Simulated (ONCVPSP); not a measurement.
**Pseudopotential generation for Cf (Z = 98): ONCV, PBEsol, fully relativistic.**

ONCVPSP 4.0.1 input, shortened (lines: element, Z, core and valence counts, functional; n l f; lmax; l rc ep ncon nbas qcut; lloc lpopt rc5 dvloc0; l nproj debl; icmod fcfact rcfact), PBEsol, fully relativistic:

```
  Cf 98.00   13    4  -116133      upf
    1    0    2.00
    2    0    2.00
    2    1    6.00
    3    0    2.00
    3    1    6.00
    3    2   10.00
    4    0    2.00
    4    1    6.00
    4    2   10.00
    4    3   14.00
    5    0    2.00
    5    1    6.00
    5    2   10.00
    5    3   10.00
    6    0    2.00
    6    1    6.00
    7    0    2.00
    3
    0    2.20    0.00    4    8    6.40
    1    1.65    0.00    4    7    5.40
    2    1.90    0.23    4    9    5.90
    3    1.15    0.00    5    8    9.20
    4    1    0.95    0.00
    0    2    1.40
    1    3    1.60
    2    2    0.50
    3    1    2.40
    3    4.75    1.45
```

Open shells are filled in proportion to 2j + 1.

In the d channel the program set the typed energies aside and used 0.050, 0.550 Ha (j = l + 1/2; the other j can differ).

All-electron outer shells of the reference configuration (PBEsol, scalar-relativistic, ld1.x):

| shell | level (eV) | outermost node (bohr) | outermost maximum (bohr) |
| --- | --- | --- | --- |
| 6s | -56.38 | 0.69 | 1.18 |
| 6p | -24.19 | 0.79 | 1.44 |
| 5f | -4.09 | 0.38 | 0.87 |
| 7s | -4.00 | 1.56 | 3.29 |

What the tests gave:

| Item | Value |
| --- | --- |
| Cutoffs needed | 182 Ha and 204 Ha (the cutoffs (Ha) at which the residual kinetic energy of the hardest occupied pseudo-wave falls to 1 and 0.1 mHa per electron) |
| Ghost test | ghosts flagged at negative energy: s at -243.1 eV; GHOST(+) flagged for d5/2 at 50.3 eV, p3/2 at 59.9 eV, d3/2 at 67.7 eV, p1/2 at 193.1 eV; a true bound ghost makes a file unfit for plane-wave use |
| Configuration tests | 1 of 4 tests not solved or not reliable |
| rms error of d²Exc/dni dnj | 6.33 mHa without and 2.29 mHa with the model core |

Generation and tests took about 11 s on one core of a shared server CPU.
